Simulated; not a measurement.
Consider the substitution at a C–B bond: `OB(Cl)CF` + `NB(N)O` → `NB(O)NCF` + `OBCl`.

Gas-phase electronic energies from the program, PBE0-D4/def2-TZVP geometries. CCSD(T)/CBS is the MP2 limit (def2-TZVPP, def2-QZVPP) plus CCSD(T) − MP2 in def2-TZVPP, frozen cores. This one scheme is used for every species. DFT in def2-TZVPP. B3LYP here is the variant with VWN-RPA as its local correlation; programs differ in this. Each species was taken in one conformer, which may not be the lowest.

Question: Is it downhill or uphill in electronic energy at CCSD(T)/CBS, and by how much? (Best estimate.)

Answer: The calculation gave: Uphill: ΔE = +10.9 kJ/mol.

Question: What do these levels give: revPBE-D4, B3LYP-D4, r2SCAN0-D4, PBE-QIDH, r2SCAN0, BHLYP? (Best estimate.)

Answer: Computed: revPBE-D4 6.3, B3LYP-D4 8.3, r2SCAN0-D4 11.3, PBE-QIDH 9.7, r2SCAN0 11.6, BHLYP 10.2 kJ/mol.

Largest T1 diagnostic among the species: 0.012.

Leaving LDA and LC-ωPBE aside and taking each functional with its dispersion term where it has one, the values, not all of them listed here, spread over 9.0 kJ/mol, from BLYP-D4 to B97M-V. LDA lies −3.0 kJ/mol from PBE without D4. At CCSD(T), def2-SVP lies −17.9 kJ/mol from the extrapolated value and def2-TZVPP −3.9 kJ/mol.

Wall times of runs on species here (5 to 12 atoms): revPBE-D4/def2-TZVPP single point (4 runs), 0.75 to 2 s each on 2 to 4 threads; CCSD(T)/def2-QZVPP single point, 4.8 min on 2 threads. They ran on Arm Neoverse V2 or Intel Xeon 6975P-C (where recorded). Some hosts were shared with other jobs. The program was a development build.
